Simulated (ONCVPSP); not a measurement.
# u(r) = r·R(r): atom against pseudo-atom (radon)

Columns: radius, all-electron u(r) and pseudo u(r) of the 5p shell (level -137.16 eV) of radon in the configuration [Kr] 4d10 4f14 5s2 5p6 5d10 6s2 6p5; Wu-Cohen, scalar-relativistic, ONCV scheme, ONCVPSP 4.0.1.

| r (bohr) | all-electron | pseudo |
| --- | --- | --- |
| 0.070 | 0.0743 | 0.0148 |
| 0.140 | 0.4331 | 0.0602 |
| 0.210 | -0.2391 | 0.1388 |
| 0.280 | -0.6936 | 0.2525 |
| 0.350 | -0.6165 | 0.3991 |
| 0.420 | -0.2117 | 0.5708 |
| 0.490 | 0.2770 | 0.7533 |
| 0.560 | 0.7052 | 0.9283 |
| 0.630 | 1.0143 | 1.0764 |
| 0.700 | 1.1987 | 1.1822 |
| 0.770 | 1.2766 | 1.2368 |
| 0.840 | 1.2732 | 1.2384 |
| 0.910 | 1.2146 | 1.1934 |
| 0.980 | 1.1219 | 1.1122 |
| 1.050 | 1.0117 | 1.0084 |
| 1.120 | 0.8956 | 0.8948 |
| 1.190 | 0.7815 | 0.7812 |
| 1.260 | 0.6741 | 0.6739 |
| 1.330 | 0.5760 | 0.5758 |
| 1.400 | 0.4885 | 0.4883 |
| 1.470 | 0.4117 | 0.4115 |
| 1.540 | 0.3451 | 0.3449 |
| 1.610 | 0.2879 | 0.2878 |
| 1.680 | 0.2393 | 0.2392 |
| 1.750 | 0.1983 | 0.1982 |
| 1.820 | 0.1639 | 0.1638 |

Question: How many radial nodes do the two functions have?

Answer: The all-electron 5p function has n − l − 1 = 3 (the table is too coarse to show those close to the nucleus); the pseudo-wave has 0, since the states of the same l below it are removed with the core.

Question: At about which radius was the pseudo-wave matched?

Answer: 1.35 bohr. The columns agree to 0.0005 from 1.19 bohr on; several derivatives are matched, so the curves merge somewhat inside the radius.

Question: Is the pseudo-wave norm-conserving?

Answer: Yes: the ONCV scheme keeps the norm inside the radius equal to the all-electron one, which fixes the energy derivative of the logarithmic derivative at the level.

Run time: the ONCVPSP run behind this needed 4.1 s on one thread (processor not recorded).
